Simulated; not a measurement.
Species: Rn+. Configuration: [Xe] 4f13.5 5d10 6s2 6p5.5 (fractional occupations, a model configuration). All-electron calculation, scalar-relativistic Kohn-Sham, PBE, spin-polarised, spherical densities, finite nucleus; open shells are filled with parallel spins first (spin-orbit coupling, left out, can overturn this in heavy ions); Fermi nuclear charge, rms radius 5.6915 fm. Program: a radial shooting solver on a logarithmic mesh with Libxc functionals.

Unscreened Slater integrals over Kohn-Sham orbitals (cm^-1). They are taken over the spin-up orbitals.

| integral | value |
|---|---|
| F0(6p,6p) | 86251 |
| F2(6p,6p) | 46885 |
| F0(6p,6s) | 95268 |
| G1(6p,6s) | 58851 |
| F0(6p,5d) | 106300 |
| F2(6p,5d) | 33634 |
| G1(6p,5d) | 10999 |
| G3(6p,5d) | 9948.3 |
| F0(6s,6s) | 109210 |
| F0(6s,5d) | 129360 |
| G2(6s,5d) | 23835 |
| F0(5d,5d) | 186900 |
| F2(5d,5d) | 98756 |
| F4(5d,5d) | 66727 |

Derived for the open shells (J is the average intra-shell exchange parameter used in DFT+U). 6p: J = F2/5 = 9377 cm^-1.

Time and hardware: the run behind this took 0.37 s on one thread (processor not recorded).
